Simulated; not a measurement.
Fm30+, 70 electrons, occupied as [Xe] 4f14 5d2.

Method: scalar-relativistic Kohn-Sham, exchange-only LDA, spin-polarised, spherical densities, point nucleus; open shells are filled with parallel spins first (spin-orbit coupling, left out, can overturn this in heavy ions); computed with a radial shooting solver on a logarithmic mesh with Libxc functionals.

Energy parts (hartree):
| part | energy |
|---|---|
| total | -34328.7339 |
| kinetic | 42270.4564 |
| electron-nucleus | -86378.2272 |
| Hartree | 10268.5727 |
| exchange | -489.5358 |

Orbitals (lengths in bohr, moments of r in powers of bohr; <r^-3> diverges for s and p1/2; r(90%) holds 90 % of the orbital's charge):
orbital,occ.,eigenvalue (hartree),<r^-3>,r(90%)
1s up,1,-5283.158,-,0.0224
1s down,1,-5283.157,-,0.0224
2s up,1,-1046.732,-,0.0788
2s down,1,-1046.705,-,0.0788
2p up,3,-845.6894,68390,0.0789
2p down,3,-845.6652,68390,0.0789
3s up,1,-294.3993,-,0.191
3s down,1,-294.3839,-,0.191
3p up,3,-239.6896,17190,0.204
3p down,3,-239.6735,17190,0.204
3d up,5,-198.7746,1755,0.192
3d down,5,-198.7526,1755,0.192
4s up,1,-100.7601,-,0.397
4s down,1,-100.7329,-,0.397
4p up,3,-82.83547,4802,0.436
4p down,3,-82.80741,4802,0.436
4d up,5,-67.17268,457.3,0.458
4d down,5,-67.13983,457.5,0.458
4f up,7,-51.44528,107.0,0.455
4f down,7,-51.41225,107.1,0.454
5s up,1,-44.87524,-,0.752
5s down,1,-44.74929,-,0.751
5p up,3,-38.50633,1498,0.830
5p down,3,-38.36217,1504,0.830
5d up,2,-32.39906,138.6,0.905
5d down,0,-32.24765,139.0,0.905

The highest occupied level is 5d up at -881.62 eV. For comparison, the ionisation energy in NIST's Atomic Spectra Database is 909 eV (theoretical). In exact Kohn-Sham theory the highest level is minus the ionisation energy, but local and semilocal functionals leave it too shallow, through self-interaction and a potential that decays too fast; potentials with the right tail come closer.

Run time: the calculation behind this took 0.31 s of wall time on one thread (processor not recorded).
